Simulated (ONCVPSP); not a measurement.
Plane-wave convergence, ONCV potential for Si (Z = 14)

```json
{
  "Element": "silicon (Si)",
  "Generator": "ONCVPSP 4.0.1",
  "Type": "optimised norm-conserving Vanderbilt (ONCV)",
  "Functional": "PBE",
  "Relativity": "scalar-relativistic",
  "Frozen core": "[Ne]",
  "Valence charge": "4",
  "Reference configuration": "3s2 3p1 (charge +1)",
  "Partial waves": "3s: rc 1.45 bohr, ncon 4, nbas 7, qcut 3.5 1/bohr, 1 projector; 3p: rc 2.15 bohr, ncon 4, nbas 9, qcut 4.5 1/bohr, 3 projectors, debl 3.6 Ha; d scattering state at 0.13 Ha: rc 2.15 bohr, ncon 3, nbas 6, qcut 4 1/bohr, 2 projectors, debl 2.7 Ha",
  "Local potential": "polynomial inside 1.25 bohr (lpopt 3, dvloc0 0 Ha)",
  "Core correction": "Teter function, fcfact 5.75, rcfact 1.15"
}
```

Question: For each optimised wave give the share of its norm inside rc, the residual kinetic energy above qcut (Ha) and the cutoffs (Ha) for errors of 10, 1, 0.1 and 0.01 mHa per electron.

Answer:

| wave | norm inside rc | residual KE | 10 mHa | 1 mHa | 0.1 mHa | 0.01 mHa |
| --- | --- | --- | --- | --- | --- | --- |
| 3s | 0.210 | 3.9e-03 | 4.9 | 10.4 | 31.3 | 58.3 |
| 3p | 0.425 | 1.0e-05 | 2.2 | 3.4 | 7.3 | 10.3 |
| p projector 2 | 0.129 | 7.1e-04 | 6.0 | 9.7 | 28.6 | 71.0 |
| p projector 3 | 0.104 | 2.6e-02 | 13.4 | 21.4 | 57.8 | 87.4 |
| d projector 1 | 0.153 | 9.0e-04 | 5.0 | 7.9 | 25.4 | 42.2 |
| d projector 2 | 0.229 | 1.4e-01 | 19.5 | 38.2 | 57.0 | not reached |

The occupied waves need 10 Ha and 31 Ha for 1 and 0.1 mHa. The cutoffs count occupied waves only; projector 2 of the d channel, the hardest unoccupied one, needs 38 Ha at the loose tolerance. Note: no bound ghost flagged but for a GHOST(-) flag that falls on a real empty level of the atom; GHOST(+) flagged for s at 32.3 eV.

Time and hardware: the ONCVPSP run behind this took 3.8 s on one thread (processor not recorded).
